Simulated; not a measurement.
Series Cp2ZrX2: PBE-D4/def2-SVP single points on relaxed structures, gas phase. Core potentials for Zr, no spin–orbit coupling. A negative affinity means that the extra electron isn't bound at that geometry and level; within about 0.2 eV of zero the sign isn't settled. Singlets are spin-restricted. Sets without diffuse functions give affinities that are too small. Names give formal oxidation states. A dash marks a value that wasn't run or was left out as unsound. The structures are stationary points that may keep the symmetry of their start. Remarks come from the PBE and PBE0 runs and from stability tests at other levels; not every state was tested. A HOMO above zero means that the electron is unbound at that level and held by the basis, or that self-interaction error raises the level; the energy of removing that electron tells which. HOMO above LUMO (over both spins in singlets and doublets, within one spin in higher multiplets; at PBE or PBE0), or a gap under 0.15 eV within one spin, warns that the state may not be the lowest or that an electron is smeared out.

| species | atoms | state | geometry | HOMO (eV) | LUMO (eV) | gap (eV) | vertical IE (eV) | vertical EA (eV) | vertical triplet (eV) | point group (within 0.1 Å) | remarks |
| --- | --- | --- | --- | --- | --- | --- | --- | --- | --- | --- | --- |
| ZrCp2Cl2 (C10H10Cl2Zr) | 23 | singlet | PBE-D4/def2-SVP | -5.90 | -2.59 | 3.31 | 8.17 | 0.33 | 3.33 | – | HOMO above zero (-1 doublet) |
| ZrCp2(CN)2 (C12H10N2Zr) | 25 | singlet | PBE-D4/def2-SVP | -6.77 | -3.67 | 3.10 | – | – | – | – | HOMO above zero (-1 doublet) |
| ZrCp2(CCH)2 (C14H12Zr) | 27 | singlet | PBE-D4/def2-SVP | -5.66 | -2.72 | 2.94 | 7.81 | 0.63 | 2.93 | – | gap within one spin near zero at PBE or PBE0 (+1 doublet), HOMO above zero (-1 doublet), gap within one spin near zero at PBE or PBE0 (triplet) |
| ZrCp2(SeMe)2 (C12H16Se2Zr) | 31 | singlet | PBE-D4/def2-SVP | -4.47 | -2.19 | 2.29 | – | – | – | – | HOMO above zero (-1 doublet) |

(1) Estimate the rows for ZrCp2(OH)2 (C10H12O2Zr) (singlet, r2SCAN-D4/def2-SVP geometry).

(1) 
```
                species  atoms    state            geometry  HOMO (eV)  LUMO (eV)  gap (eV)  vertical IE (eV)  vertical EA (eV)  vertical triplet (eV)  point group (within 0.1 Å)                                                                               remarks
ZrCp2(OH)2 (C10H12O2Zr)     25  singlet  r2SCAN-D4/def2-SVP      -5.53      -1.15      4.38              7.86             -1.08                   4.29                          C2  HOMO above zero (-1 doublet), gap within one spin near zero at PBE or PBE0 (triplet)
```

The gap (eV) runs from 2.29 (ZrCp2(SeMe)2) to 4.38 (ZrCp2(OH)2). The vertical IE (eV) runs from 7.81 (ZrCp2(CCH)2) to 8.17 (ZrCp2Cl2). The vertical EA (eV) runs from -1.08 (ZrCp2(OH)2) to 0.63 (ZrCp2(CCH)2). The vertical triplet (eV) runs from 2.93 (ZrCp2(CCH)2) to 4.29 (ZrCp2(OH)2).

Run times: 24 of the runs behind this (inputs of 23 to 31 atoms) took 6 s to 2.4 min of wall time each (median 19 s), on 2 to 4 threads of various AMD EPYC and Arm Neoverse processors, plus one NVIDIA H100 GPU for 6 of the runs. Of these: PBE-D4/def2-SVP single point (14 runs, 23 to 31 atoms), 6 to 52 s each on 2 to 4 threads, plus one NVIDIA H100 GPU for 2 of the runs; PBE-D4/def2-SVP relaxation (4 runs, 23 to 31 atoms), 19 s to 2.4 min each on 2 to 4 threads, plus one NVIDIA H100 GPU for 2 of the runs; r2SCAN-D4/def2-SVP relaxation (25 atoms), 72 s on 4 threads. Launch command of the longest: `dft run in.yaml --threads 2 --pin off --events-out ev --progress --plain --max-ram 32768MiB --backend cuda --devices 0, --max-vram 18GiB`. This isn't a like-for-like benchmark. The hosts and some GPUs were shared with other jobs. The program was a development build.
